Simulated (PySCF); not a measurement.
A series of related molecules.

All values: PBE0/def2-SVPD (PySCF) at PBE0-D3(BJ)/def2-SVP geometries, gas phase, one conformer each. Core orbitals are frozen in the response; Δα² is half the sum of the squared differences of the principal polarisabilities. The calculation is non-relativistic, for gallium and bromine too.

Task: Rank by HOMO–LUMO gap, lowest first.
A. `[SiH3][CH2][Ga]1[CH2]CC[CH2]1`
B. `[CH2]1CC[CH2][Ga]1[CH2]C=C`
C. `C1C[CH2][Ga]([CH2]1)[O]CC`

Result: B (5.83 eV), A (5.95 eV), C (6.45 eV).

Task: Rank by vertical ionisation energy (ΔSCF), lowest first.
A. `[Br][Ga]1[CH2]CC[CH2]1`
B. `[CH3][Ga]1[CH2]CC[CH2]1`
C. `C=C[CH2][Ga]1[CH2]CC[CH2]1`

Result: C (8.30 eV), B (8.49 eV), A (8.86 eV).

Task: Rank by polarisability anisotropy Δα, lowest first.
A. `[Br:1][Ga:2]1[CH2:3][CH2:4][CH2:5][CH2:6]1` with Br1–Ga2–C3–C4 -167°, Ga2–C3–C4–C5 -36°, C3–C4–C5–C6 52°, C4–C5–C6–Ga2 -35°
B. `[CH2:1]1[CH2:2][CH2:3][Ga:4]([CH:5]2[CH2:6][CH2:7]2)[CH2:8]1` with C3–Ga4–C5–C6 -141°, C8–C1–C2–C3 52°, C1–C2–C3–Ga4 -36°, C2–C3–Ga4–C5 -168°, Ga4–C5–C6–C7 -109°
C. `[SiH3:1][CH2:2][Ga:3]1[CH2:4][CH2:5][CH2:6][CH2:7]1` with Si1–C2–Ga3–C4 17°, C2–Ga3–C4–C5 168°, Ga3–C4–C5–C6 36°, C4–C5–C6–C7 -51°, C5–C6–C7–Ga3 36°
D. `[CH3:1][CH2:2][O:3][Ga:4]1[CH2:5][CH2:6][CH2:7][CH2:8]1` with C1–C2–O3–Ga4 2°, C2–O3–Ga4–C5 179°, O3–Ga4–C5–C6 -165°, Ga4–C5–C6–C7 -37°, C5–C6–C7–C8 53°, C6–C7–C8–Ga4 -35°
E. `[CH2:1]=[CH:2][CH2:3][Ga:4]1[CH2:5][CH2:6][CH2:7][CH2:8]1` with C1–C2–C3–Ga4 -83°, C2–C3–Ga4–C5 96°, C3–Ga4–C5–C6 -158°, Ga4–C5–C6–C7 -36°, C5–C6–C7–C8 52°, C6–C7–C8–Ga4 -36°

Result: E (5.02 Å³), D (5.92 Å³), B (6.18 Å³), A (6.84 Å³), C (7.09 Å³).

All values together:

```tsv
SMILES	formula	μ (D)	HOMO (eV)	LUMO (eV)	α (Å³)	Δα (Å³)	electrons	α per electron (Å³)	ΔSCF removal energy (eV)
C=C[CH2][Ga]1[CH2]CC[CH2]1	C7H13Ga	0.67	-6.59	-0.76	16.70	5.02	86	0.194	8.30
[CH3][Ga]1[CH2]CC[CH2]1	C5H11Ga	0.65	-6.63	-0.61	12.89	4.84	72	0.179	8.49
C1C[CH2][Ga]([CH]2CC2)[CH2]1	C7H13Ga	0.79	-6.65	-0.60	15.90	6.18	86	0.185	8.43
[Br][Ga]1[CH2]CC[CH2]1	C4H8BrGa	2.26	-7.08	-1.06	14.36	6.84	98	0.146	8.86
CC[O][Ga]1[CH2]CC[CH2]1	C6H13GaO	1.20	-6.78	-0.33	15.11	5.92	88	0.172	8.57
[SiH3][CH2][Ga]1[CH2]CC[CH2]1	C5H13GaSi	0.96	-6.75	-0.79	17.07	7.09	88	0.194	8.52
```

Conformers: `[CH2:1]=[CH:2][CH2:3][Ga:4]1[CH2:5][CH2:6][CH2:7][CH2:8]1` with C1–C2–C3–Ga4 -83°, C2–C3–Ga4–C5 96°, C3–Ga4–C5–C6 -158°, Ga4–C5–C6–C7 -36°, C5–C6–C7–C8 52°, C6–C7–C8–Ga4 -36°; `[CH3:1][Ga:2]1[CH2:3][CH2:4][CH2:5][CH2:6]1` with C1–Ga2–C3–C4 -167°, Ga2–C3–C4–C5 -37°, C3–C4–C5–C6 52°, C4–C5–C6–Ga2 -36°; `[CH2:1]1[CH2:2][CH2:3][Ga:4]([CH:5]2[CH2:6][CH2:7]2)[CH2:8]1` with C3–Ga4–C5–C6 -141°, C8–C1–C2–C3 52°, C1–C2–C3–Ga4 -36°, C2–C3–Ga4–C5 -168°, Ga4–C5–C6–C7 -109°; `[Br:1][Ga:2]1[CH2:3][CH2:4][CH2:5][CH2:6]1` with Br1–Ga2–C3–C4 -167°, Ga2–C3–C4–C5 -36°, C3–C4–C5–C6 52°, C4–C5–C6–Ga2 -35°; `[CH3:1][CH2:2][O:3][Ga:4]1[CH2:5][CH2:6][CH2:7][CH2:8]1` with C1–C2–O3–Ga4 2°, C2–O3–Ga4–C5 179°, O3–Ga4–C5–C6 -165°, Ga4–C5–C6–C7 -37°, C5–C6–C7–C8 53°, C6–C7–C8–Ga4 -35°; `[SiH3:1][CH2:2][Ga:3]1[CH2:4][CH2:5][CH2:6][CH2:7]1` with Si1–C2–Ga3–C4 17°, C2–Ga3–C4–C5 168°, Ga3–C4–C5–C6 36°, C4–C5–C6–C7 -51°, C5–C6–C7–Ga3 36°.

Task: How closely does the mean polarisability follow the number of electrons in this set?

Result: The correlation coefficient is 0.39; α per electron runs from 0.146 to 0.194 Å³.

Timing: 6 timed runs behind this (TDDFT PBE0/def2-SVPD; inputs of 14 to 21 atoms) needed 73 s to 8.9 min of wall time each (median 5.8 min), on one thread of various AMD EPYC and Arm Neoverse processors (where recorded). Some hosts were shared with other jobs, which can slow a run.
